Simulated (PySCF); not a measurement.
One of the candidates below gave these computed data.

All candidates are C6H9FO2.

| technique | computed result |
| --- | --- |
| XPS | C1s 291.0, C1s 291.2, C1s 292.3, C1s 292.4, C1s 292.5, C1s 294.4, O1s 538.3, O1s 538.6, F1s 692.6 eV [ΔSCF SCAN, pcX-2 on the ionised atom, pcseg-1 elsewhere, spin-free X2C] |
| 13C NMR | chemical shifts (computed TMS as zero) by class: 116.5 (1 C), 82.1 (1 C), 77.4 (1 C), 70.9 (1 C), 48.1 (1 C), 20.7 (1 C) ppm [GIAO PBE0/pcSseg-1] |
| UV, strongest line | among the 10 lowest singlet transitions: S2 at 7.85 eV (158 nm, f = 0.034) [TDDFT wB97X-D/def2-SVPD] |
| Dipole | 1.90 D [wB97X-D/def2-SVPD] |
| Triplet | lowest triplet excitation (Tamm–Dancoff): 6.89 eV [TDA wB97X-D/def2-SVPD] |
| Polarisability | 73.7 au [wB97X-D/def2-SVPD] |
| Rotational structure | rotational constants A, B, C: 2.304, 1.505, 1.222 GHz [PBE0-D3(BJ)/def2-SVP] |
| 1H NMR | chemical shifts (computed TMS as zero) by class: 5.70 (1 H), 4.82 (1 H), 4.69 (1 H), 4.57 (1 H), 4.51 (1 H), 4.32 (1 H), 1.38 (3 H) ppm [GIAO PBE0/pcSseg-1] |
| UV, first state | lowest singlet excitation: 7.17 eV (173 nm, f = 0.001) [TDDFT wB97X-D/def2-SVPD] |

Gas-phase values; electronic properties from PySCF, density fitting. Levels stand in brackets. Geometry: PBE0-D3(BJ)/def2-SVP; no solvent, vibrations or thermal averaging. NMR classes are plain means over equivalent atoms (diastereotopic ones count apart unless rotation or inversion swaps them), as if these changed places fast.

Question: Which candidate is it?
A. `CO[C@@H]1C=COC[C@@H]1F`
B. `F[C@@]1(C2CC2)COCO1`
C. `CO[C@H]1C[C@H](C(=O)F)C1`
D. `C[C@@H]1O[C@H](F)C12COC2`

Answer: D. It is `C[C@@H]1O[C@H](F)C12COC2`. Numbering: `[CH3:1][C@@H:2]1[O:3][C@H:4]([F:5])[C:6]12[CH2:7][O:8][CH2:9]2`. Its formula, C6H9FO2, gives 2 degrees of unsaturation: 2 rings and 0 π bonds in the structure found. 6 carbons fall into 6 classes; from least to most shielded: sp3 C–F carbon [C4] (116.5 ppm), ring sp3 carbon bound to oxygen [C2] (82.1 ppm), ring sp3 carbon bound to oxygen [C7] (77.4 ppm), ring sp3 carbon bound to oxygen [C9] (70.9 ppm), sp3 carbon at a ring junction [C6] (48.1 ppm), methyl carbon [C1] (20.7 ppm). Hydrogen classes from least to most shielded: 1 H on an sp3 C–F carbon, C4 (5.70 ppm), 1 H on an sp3 carbon bound to oxygen, C9 (4.82 ppm), 1 H on an sp3 carbon bound to oxygen, C7 (4.69 ppm), 1 H on an sp3 carbon bound to oxygen, C7 (4.57 ppm), 1 H on an sp3 carbon bound to oxygen, C9 (4.51 ppm), 1 H on an sp3 carbon bound to oxygen, C2 (4.32 ppm), 3 H on a methyl carbon, C1 (1.38 ppm, a mean of values up to 0.6 ppm apart in this geometry). The core levels belong to: C1s 291.0 eV, methyl carbon [C1]; C1s 291.2 eV, sp3 carbon at a ring junction [C6]; C1s 292.3 eV, sp3 carbon bound to oxygen [C9]; C1s 292.4 eV, sp3 carbon bound to oxygen [C7]; C1s 292.5 eV, sp3 carbon bound to oxygen [C2]; C1s 294.4 eV, sp3 C–F carbon [C4]; O1s 538.3 eV, cyclic ether oxygen [O8]; O1s 538.6 eV, cyclic ether oxygen [O3]; F1s 692.6 eV, alkyl fluorine [F5]. The optimised geometry has point group C1 and is an asymmetric top.

The others, at the same levels:
- `CO[C@@H]1C=COC[C@@H]1F` fails: its computed 13C shifts are 154.4 (1 C), 102.3 (1 C), 91.7 (1 C), 71.0 (1 C), 62.9 (1 C), 60.7 (1 C) ppm, core binding energies are C1s 290.1, C1s 292.0, C1s 292.1, C1s 292.3, C1s 292.4, C1s 293.0, O1s 538.2, O1s 539.2, F1s 692.6 eV and 1H shifts are 6.33 (1 H), 4.73 (1 H), 4.54 (1 H), 3.94 (1 H), 3.83 (1 H), 3.52 (3 H), 3.41 (1 H) ppm.
- `CO[C@H]1C[C@H](C(=O)F)C1` fails: its computed lowest singlet excitation is 6.03 eV (206 nm, f = 0.002) (against 7.17 eV), lowest triplet excitation (Tamm–Dancoff) is 5.48 eV (against 6.89 eV) and strongest line among the 10 lowest singlet transitions is S9 at 8.79 eV (141 nm, f = 0.069) (against S2 at 7.85 eV).
- `F[C@@]1(C2CC2)COCO1` fails: its computed 13C shifts are 117.3 (1 C), 98.0 (1 C), 77.8 (1 C), 16.0 (1 C), 2.4 (1 C), 2.1 (1 C) ppm, core binding energies are C1s 290.7, C1s 290.8, C1s 291.0, C1s 292.4, C1s 293.8, C1s 294.5, O1s 538.9, O1s 539.0, F1s 692.3 eV and 1H shifts are 5.29 (1 H), 5.03 (1 H), 3.90 (1 H), 3.83 (1 H), 0.86 (1 H), 0.70 (1 H), 0.54 (1 H), 0.40 (1 H), 0.39 (1 H) ppm.

Each candidate is one conformer, not necessarily the lowest. Dipoles, sizes and rotational constants follow the conformer. The torsions of the flexible species, by atom-mapped SMILES:
- `[CH3:1][O:2][C@H:3]1[CH2:4][C@H:5]([C:6](=[O:7])[F:8])[CH2:9]1`: C1–O2–C3–C4 -179°, C4–C5–C6–O7 -104°

The conformers of `CO[C@@H]1C=COC[C@@H]1F` and `F[C@@]1(C2CC2)COCO1` aren't listed.

Run times: 9 timed runs behind this (inputs of 18 atoms) needed 32 s to 9.8 min of wall time each (median 2.8 min), on one thread of various Arm Neoverse and Intel Xeon processors. Among them: PBE0/pcSseg-1 NMR shielding (3 runs), 32 s to 1.7 min each; PBE0-D3(BJ)/def2-SVP geometry optimisation, 2.5 min; TDDFT wB97X-D/def2-SVPD (2 runs), 2.8 to 8.3 min each. The times give a sense of scale, and aren't a controlled comparison. The hosts were shared, so the times are rough.
